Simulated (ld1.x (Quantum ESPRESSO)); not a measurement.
Transferability test, TM potential for lanthanum

```json
{
  "Element": "La (Z = 57)",
  "Generator": "ld1.x (Quantum ESPRESSO) 7.5",
  "Type": "norm-conserving Troullier–Martins (Kleinman–Bylander form)",
  "Functional": "LDA (PZ)",
  "Relativity": "scalar-relativistic",
  "Frozen core": "[Kr] 4d10",
  "Valence charge": "11",
  "Reference configuration": "4f0 5s2 5p6 5d1 6s2 6p0",
  "Partial waves": "5s (bound): rc 2.50 bohr; 5p (bound): rc 2.90 bohr; 4f (bound, empty): rc 1.20 bohr; 5d (bound): rc 3.25 bohr",
  "Local potential": "the d channel",
  "Core correction": "a·sin(br)/r model core inside 0.70 bohr"
}
```

Occupied shells without a wave of their own: 6s. They enter only through the test configuration that unscreens the potential, and ld1.x also counts them in the model core charge.

Energies are relative to the spin-unpolarised reference configuration 4f0 5s2 5p6 5d1 6s2 6p0; without spin polarisation the order of configurations can differ from experiment. Spin-polarised rows fill each open shell by Hund’s rule, majority spin first.

ld1.x takes every shell without a wave as core, so the model core holds the 6s electrons as well and exchange and correlation see them twice. This cancels in the reference configuration, but the file is broken for other ones, and its errors say nothing about a proper core correction.

| valence configuration | charge | ΔE all-electron (eV) | error AE − PS (meV) |
| --- | --- | --- | --- |
| 4f0 5s2 5p6 5d1 6s1 6p0 | +1 | 6.163 | +663 |
| 4f0 5s2 5p6 5d1 6s0 6p0 | +2 | 17.315 | +1432 |
| 4f0 5s2 5p6 5d0 6s0 6p0 | +3 | 36.416 | +1936 |
| 4f0 5s2 5p5 5d1 6s2 6p0 | +1 | 27.084 | -131 |
| 4f0 5s2 5p6 5d1 6s0 6p2 | 0 | 5.048 | +1470 |
| 4f1 5s2 5p6 5d1 6s0 6p0 | +1 | 7.077 | +478 |
| 4f0 5s2 5p6 5d1 6s1.5 6p0 | +0.5 | 2.482 | +311 |
| 4f0 5s2 5p6 5d1 6s2 6p0 (spin-polarised) | 0 | -0.097 | -6.8 |
| 4f0 5s2 5p6 5d1 6s1 6p0 (spin-polarised) | +1 | 5.737 | +537 |

Levels in the configuration 4f0 5s2 5p5 5d1 6s2 6p0:

```
level  all-electron (eV)  pseudo (eV)
   5s            -49.024      -49.338
   5p            -31.971      -32.218
   5d            -11.060      -11.142
   6s             -9.837       -8.872
```

The potential misses its own reference levels by up to 0.6 eV.

The run behind this took 3.1 s of wall time on one thread (processor not recorded).
